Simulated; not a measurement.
Results of a calculation; reference values are marked as such.
Correlation energies from several functionals, in hartree. Species: Eu [Xe] 4f7 6s2; Tl2+ [Xe] 4f14 5d10 6s1; Fr [Rn] 7s1; F2+ [He] 2s2 2p3. Level of theory: non-relativistic Kohn-Sham, exchange-only PBE, spin-polarised, spherical densities, point nucleus (a radial shooting solver on a logarithmic mesh with Libxc functionals). Every spin shell is full or empty, so the densities are truly spherical. Functionals are evaluated on that one density, not self-consistently.

functional       Eu     Tl2+       Fr       F2+
PW92        -6.1704  -8.3440  -9.0754  -0.48613
VWN5        -6.1965  -8.3782  -9.1113  -0.48895
PZ          -6.1636  -8.3505  -9.0861  -0.47801
Wigner      -3.2887  -4.2782  -4.6654  -0.27776
Chachiyo    -6.0870  -8.2538  -8.9789  -0.47017
PBEsol      -3.9670  -5.4951  -6.0012  -0.23410
LYP         -3.2436  -4.3353  -4.7023  -0.21819
PW91        -3.7924  -5.2711  -5.7531  -0.21738
r2SCAN      -3.5829  -4.9518  -5.4165  -0.19706

Cost: 4 timed runs behind this took 0.16 to 0.47 s of wall time each, on one thread (processor not recorded).
